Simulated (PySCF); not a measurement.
C₇H₁₀B (charge -1).
Atom-mapped SMILES: `[CH3:1][b-:2]1[cH:3][cH:4][cH:5][cH:6][c:7]1[CH3:8]` (hydrogens: H9, H10, H11 on C1; H12 on C3; H13 on C4; H14 on C5; H15 on C6; H16, H17, H18 on C8)

The closed-shell ground state was solved at several levels (PySCF, density fitting, gas phase, non-relativistic). Geometry: PBE0-D3(BJ)/def2-SVP; no solvent, vibrations or thermal averaging. The geometry's basis has no diffuse functions, a weakness for an anion. Where the HOMO energy is positive, the finite basis confines the outermost electrons. No diffuse functions stand in pcJ-1 and pcSseg-1, which bears on an anion's orbital energies.

```json
{"level": "CAM-B3LYP/def2-SVPD", "basis functions": "240", "total energy (Eh)": "-297.2769", "HOMO (eV)": "-1.58", "LUMO (eV)": "4.58", "gap (eV)": "6.16"}
{"level": "PBE0/pcSseg-1", "basis functions": "186", "total energy (Eh)": "-297.2539", "HOMO (eV)": "-0.37", "LUMO (eV)": "5.25", "gap (eV)": "5.62"}
{"level": "PBE/pcSseg-1", "basis functions": "186", "total energy (Eh)": "-297.2155", "HOMO (eV)": "0.47", "LUMO (eV)": "4.37", "gap (eV)": "3.90"}
```

Task: Estimate the row for B3LYP/pcJ-1, a basis of 316 functions; the other rows only guide the guess.

Result: Total energy -297.6880 Eh, HOMO -0.16 eV, LUMO 5.08 eV, gap 5.24 eV.

Task: Over all these levels, which gives the widest orbital gap and which the narrowest?

Result: CAM-B3LYP/def2-SVPD (range-separated hybrid) has the widest, 6.16 eV, and PBE/pcSseg-1 (GGA) the narrowest, 3.90 eV. Functional and basis both differ between the two, so the spread mixes both effects.

Wall time of the runs with 18 atoms in the input: PBE0/pcSseg-1 NMR shielding, 27 s; PBE/pcSseg-1 NMR shielding, 34 s; TDDFT CAM-B3LYP/def2-SVPD, 50 s; B3LYP/pcJ-1 indirect spin-spin coupling, 2 min. They ran on one thread (processor not recorded). Each time covers all that its run computed.
